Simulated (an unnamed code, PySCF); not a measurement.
Energy difference R1 → 2 P1, each structure at its B3LYP-D3(BJ)/def2-TZVP stationary point, reached from a drawn start (curvature not checked).
R1, H8O2Si2 (SMILES O.[SiH3]O[SiH3]) (charge 0, multiplicity 1):
| atom | x (Å) | y (Å) | z (Å) |
|---|---|---|---|
| Si | 1.4805 | 0.0755 | -0.6671 |
| O | -0.1136 | 0.1078 | -0.2278 |
| Si | -1.6180 | 0.0727 | -0.9056 |
| H | 1.6123 | 0.6129 | -2.0418 |
| H | 2.2323 | 0.9230 | 0.2793 |
| H | 1.9823 | -1.3130 | -0.6266 |
| H | -2.5786 | 0.5153 | 0.1250 |
| H | -1.9438 | -1.3014 | -1.3466 |
| H | -1.6593 | 0.9861 | -2.0702 |
| O | 0.2483 | -0.5925 | 2.6194 |
| H | 0.4063 | 0.2164 | 3.1159 |
| H | -0.0487 | -0.3027 | 1.7462 |
P1: H4OSi (SMILES O[SiH3]), charge 0, multiplicity 1.

P less R. No zero-point or thermal terms. One arrangement of each flexible species, with no search for the lowest. No counterpoise correction.

Cores are frozen in the correlated methods. CBS: X⁻³ extrapolation of the correlation energy, Hartree–Fock from the larger set.

Programs: the unnamed code with Gaussian orbitals; PySCF for the D3/D4 terms. No computed number here is a measurement.

**Question.** What reaction energy does MP2/CBS(aug-cc-pV(T+d)Z, aug-cc-pV(Q+d)Z) + ΔCCSD(T)/aug-cc-pV(T+d)Z give?

**Answer.** 9.5 kcal/mol

**Question.** What is the computed reaction energy (BLYP-D4/def2-TZVPPD)?

**Answer.** 9.6 kcal/mol

**Question.** Give the reaction energy at the level PBE-D3(BJ)/def2-TZVPPD.

**Answer.** 8.8 kcal/mol
